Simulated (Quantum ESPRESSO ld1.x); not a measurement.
All-electron atom: the polonium ion Po39+ in [Kr] 4d9.

All-electron calculation, Dirac Kohn-Sham, BLYP, spin-unpolarised, spherical densities, point nucleus; open shells are shared between the two j in proportion to 2j + 1. Program: ld1.x of Quantum ESPRESSO 7.5.

Energy parts (hartree):
part                     energy
total                 -21347.85
kinetic                25251.93
electron-nucleus      -51404.32
Hartree                 5145.11
exchange-correlation    -340.56

Orbitals (lengths in bohr, moments of r in powers of bohr):
orbital	occ.	eigenvalue (hartree)	<r>	<1/r>	small-component weight
1s1/2	2	-3483.10	0.01553	105.4	1.03e-01
2s1/2	2	-678.188	0.06465	26.16	2.39e-02
2p1/2	2	-654.123	0.05292	26.08	2.40e-02
2p3/2	4	-563.846	0.06209	20.52	2.10e-02
3s1/2	2	-210.285	0.1671	9.645	8.20e-03
3p1/2	2	-199.562	0.1577	9.543	8.13e-03
3p3/2	4	-178.979	0.1738	8.095	7.27e-03
3d3/2	4	-161.681	0.1508	7.977	7.12e-03
3d5/2	6	-157.335	0.1556	7.661	6.90e-03
4s1/2	2	-89.3372	0.3461	4.434	3.33e-03
4p1/2	2	-84.6351	0.3429	4.348	3.25e-03
4p3/2	4	-78.4455	0.3689	3.857	2.96e-03
4d3/2	3.6	-70.9612	0.3588	3.726	2.81e-03
4d5/2	5.4	-69.6891	0.3661	3.620	2.74e-03
5s1/2	0	-48.7839	0.6174	2.415	1.61e-03
5p1/2	0	-46.6111	0.6235	2.360	1.57e-03
5p3/2	0	-44.1990	0.6599	2.157	1.46e-03

The highest occupied level is 4d5/2 at -1896.3 eV. For comparison, the ionisation energy in NIST's Atomic Spectra Database is 1923 eV (theoretical). In exact Kohn-Sham theory the highest level is minus the ionisation energy; the functional's error, spin-orbit coupling or QED terms that a run lacks, the filling of open shells and the uncertainty of a tabulated value can all part the two.

Beside tabulated values, note that spin-unpolarised runs miss the spin-polarisation part of the exchange energy of open shells.

Time and hardware: the run behind this took 1.1 s (wall time) on one thread (processor not recorded).
